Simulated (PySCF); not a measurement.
Electron correlation in Po⁻ (polonium, charge -1)

Starting occupation: [Xe] 4f14 5d10 6s2 6p5, 6p1/2 with m_j = -1/2, +1/2, 6p3/2 with m_j = -1/2, +1/2, +3/2. Calculation: PySCF 2.14, in x2c-SVPall-2c with one added diffuse shell each of s, p type (8s12p7d2f, 93 functions); X2C-1e with screened-nucleus spin-orbit coupling, Gaussian nucleus. Frozen: [Kr] 4d10 4f14; 25 electrons correlated; the 22 highest virtual spinors left out.

MP2 pair energies summed by pair of shells (mhartree):

| pair | energy | share (%) |
| --- | --- | --- |
| 5d3/2-5d5/2 | -91.64 | 22.0 |
| 5d5/2-5d5/2 | -67.67 | 16.3 |
| 5d3/2-5d3/2 | -29.93 | 7.2 |
| 5d5/2-6s1/2 | -26.33 | 6.3 |
| 6p1/2-6p3/2 | -21.55 | 5.2 |
| 5d5/2-6p3/2 | -18.06 | 4.3 |
| 5d3/2-6s1/2 | -17.36 | 4.2 |
| 6p3/2-6p3/2 | -15.03 | 3.6 |
| 6p3/2-6s1/2 | -14.18 | 3.4 |
| 5d5/2-6p1/2 | -13.85 | 3.3 |
| 5d5/2-5p3/2 | -11.24 | 2.7 |
| 5d3/2-6p3/2 | -10.80 | 2.6 |
| 5d3/2-6p1/2 | -9.24 | 2.2 |
| 5p3/2-5p3/2 | -8.30 | 2.0 |
| 6p1/2-6s1/2 | -7.82 | 1.9 |
| 5d3/2-5p3/2 | -7.26 | 1.7 |
| 5p1/2-5p3/2 | -6.92 | 1.7 |
| 6p1/2-6p1/2 | -6.86 | 1.6 |
| 6s1/2-6s1/2 | -4.82 | 1.2 |
| 5d5/2-5p1/2 | -4.50 | 1.1 |
| 5d5/2-5s1/2 | -3.80 | 0.9 |
| 5d3/2-5p1/2 | -2.98 | 0.7 |
| 5p3/2-6s1/2 | -2.44 | 0.6 |
| 5d3/2-5s1/2 | -2.40 | 0.6 |
| 5p3/2-6p1/2 | -2.24 | 0.5 |
| 5p3/2-5s1/2 | -1.82 | 0.4 |
| 5p1/2-5p1/2 | -1.60 | 0.4 |
| 5p3/2-6p3/2 | -1.46 | 0.4 |
| 5s1/2-5s1/2 | -0.93 | 0.2 |
| 5p1/2-5s1/2 | -0.82 | 0.2 |

Total MP2 correlation energy: -416.37 mhartree.

This basis was not built for core-valence correlation, so the inner-shell part is incomplete.
